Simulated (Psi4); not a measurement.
C3H7Si, charge +1, singlet, at a GFN2-xTB geometry (a state made from the parent by changing its charge). Base run: Psi4 1.11 with PBE/6-31G.

Here is a job for Psi4.
```
memory 2 GB

molecule {
1 1
  C     0.11008184   -1.24403197    0.51600597
  C     1.21992691   -0.18829585    0.21906911
  Si   -0.09074557    1.02551324   -0.42536765
  C    -1.16186206   -0.46789349    0.05310847
  H     0.06694008   -1.50207124    1.56988077
  H     0.25692331   -2.15790036   -0.05177896
  H     1.96256275   -0.52504064   -0.50385796
  H     1.77426284    0.12497761    1.10343330
  H    -0.20921425    2.36432470   -0.98068674
  H    -1.88910843   -0.30506467    0.84817330
  H    -1.70080852   -0.95508291   -0.75911796
}

set basis 6-31g

energy('pbe')
print_variables()
```

Each row names what was changed in the base input (with any setting that the change needs).

| change | ΔE vs base (mEh) | SCF cycles | grid points | basis functions |
|---|---|---|---|---|
| base | 0.000 | 9 | 235455 | 54 |
| dft_spherical_points = 590 | -0.009 | 9 | 459439 | 54 |
| soscf = true | 0.000 | 7 | 235455 | 54 |
| guess = modhuckel | 0.000 | 10 | 235455 | 54 |
| scf_type = dfdirj+cosx | 0.002 | 10 | 235455 | 54 |
| cholesky_tolerance = 1e-6 (with scf_type cd) | 0.062 | 9 | 235455 | 54 |
| dft_spherical_points = 974 | -0.009 | 9 | 757870 | 54 |
| scf_type = pk | 0.065 | 9 | 235455 | 54 |
| puream = true | -0.081 | 9 | 235455 | 54 |
| cholesky_tolerance = 1e-3 (with scf_type cd) | -7.557 | 9 | 235455 | 54 |
| dft_spherical_points = 194 | -0.085 | 9 | 151600 | 54 |
| dft_pruning_scheme = treutler | 0.031 | 9 | 129431 | 54 |
| d_convergence = 1e-8 | 0.000 | 11 | 235455 | 54 |
